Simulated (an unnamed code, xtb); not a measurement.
## C2H9GeNSi: 6 structures ranked

6 gas-phase structures of C2H9GeNSi, from a drawn sample of its isomers (lower ones may exist). Each was relaxed with GFN2-xTB; where two conformers were screened, the lower at r2SCAN-D4/def2-SVP is listed:

A. `C=C[N]([SiH3])[GeH3]`, a singlet
B. `C1[CH2][GeH2][SiH2]N1`, a singlet
C. `C=C[SiH2][NH][GeH3]`, a singlet
D. `C1[NH][GeH2][CH2][SiH2]1`, a singlet
E. `[CH3][Ge@@H]1[CH2][SiH2][NH]1`, a singlet
F. `C/C=[N]/[GeH2][SiH3]`, a singlet

Question: Estimate their order in r2SCAN-D4/def2-SVP energy at these geometries, lowest first.

Answer: Calculated order at r2SCAN-D4/def2-SVP: E (0.0), B (56.8), D (74.2), C (103.5), A (128.9), F (154.0) kJ/mol.

Energies above the lowest of each column, in kJ/mol; the last columns are at B3LYP/def2-SVP geometries and were run for some of them only (a dash: not run or not comparable):

| structure | GFN2-xTB | HF/STO-3G | r2SCAN-D4/def2-SVP | B3LYP/def2-SVP | CCSD(T)/def2-SVP + ΔMP2/def2-TZVPP |
| --- | --- | --- | --- | --- | --- |
| E | 59.6 | 3.6 | 0.0 | 0.0 | 0.0 |
| B | 0.0 | 16.0 | 56.8 | 53.3 | 81.7 |
| D | 92.9 | 0.0 | 74.2 | 74.8 | 96.6 |
| C | 95.1 | 150.1 | 103.5 | – | – |
| A | 35.8 | 166.3 | 128.9 | – | – |
| F | 77.7 | 151.8 | 154.0 | – | – |

CCSD(T)/def2-SVP + ΔMP2/def2-TZVPP puts E lowest of those it was run on; GFN2-xTB picks B, HF/STO-3G picks D. Flexible structures stand in one conformer each, not always the lowest. Frequencies (GFN2-xTB) were run for B, D, E alone. The ΔMP2 step shifts differences by up to 25.2 kJ/mol, which makes them less sure. ΔMP2 is the change of the MP2 energy from the smaller to the larger basis.

Over these structures GFN2-xTB departs from r2SCAN-D4/def2-SVP by 49.3 kJ/mol on average once a common shift is removed. The r2SCAN-D4/def2-SVP energy: about 2.1 s on a shared host (unnamed code).

Hardware used for the timed runs behind this: 4 threads of Arm Neoverse V1. The machines were shared with other jobs. The unnamed code was a development build.
